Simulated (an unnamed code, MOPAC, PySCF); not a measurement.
Dimer: C2H2 (SMILES C#C) (first 4 atoms) with H4OSi (SMILES O[SiH3]); geometry from B3LYP-D3(BJ)/def2-TZVP.
(charge 0, multiplicity 1):
```xyz
10

C      0.1352     0.8027     0.5367
C      0.2253    -0.3889     0.4559
H      0.0585     1.8612     0.6060
H      0.3089    -1.4465     0.3811
O     -1.0868    -0.0823     3.4667
Si     0.2047    -0.0289     4.4898
H     -0.8974    -0.0101     2.5232
H      1.1598    -1.1372     4.2343
H     -0.3431    -0.1538     5.8559
H      0.9532     1.2485     4.3697
```

Counterpoise-corrected where a basis set is named; no monomer relaxation. Rows marked so take none.

Correlated levels freeze the cores. Rows in 6-31G* carry no dispersion term and start afresh at each structure (6-31G* with six Cartesian d functions). MP2/6-31G* freezes PySCF's default core. The state reached by PM7 isn't checked; PM7 holds dispersion and hydrogen-bond terms.

Codes used: unnamed code (Gaussian orbitals); MOPAC for PM7 (differences of heats of formation); PySCF for 6-31G* rows, the dispersion terms. Values without a source in brackets are computed.

| level | interaction energy (kJ/mol) |
|---|---|
| PM7 | -6.3 |
| HF/6-31G* | -5.9 |
| HF/aug-cc-pV(T+d)Z | -4.8 |
| r2SCAN-D4/def2-TZVPPD | -16.7 |
| B97M-V/def2-TZVPPD | -15.6 |
| B3LYP/6-31G* (no counterpoise) | -16.9 |
| B2PLYP-D3(BJ)/def2-TZVPPD | -14.9 |
| MP2/6-31G* (no counterpoise) | -18.9 |
| MP2/aug-cc-pV(D+d)Z | ? |

Problem. Fill in the missing entries.

Solution. 
- MP2/aug-cc-pV(D+d)Z, interaction energy (kJ/mol): -12.4

The unnamed code is a first-principles code.
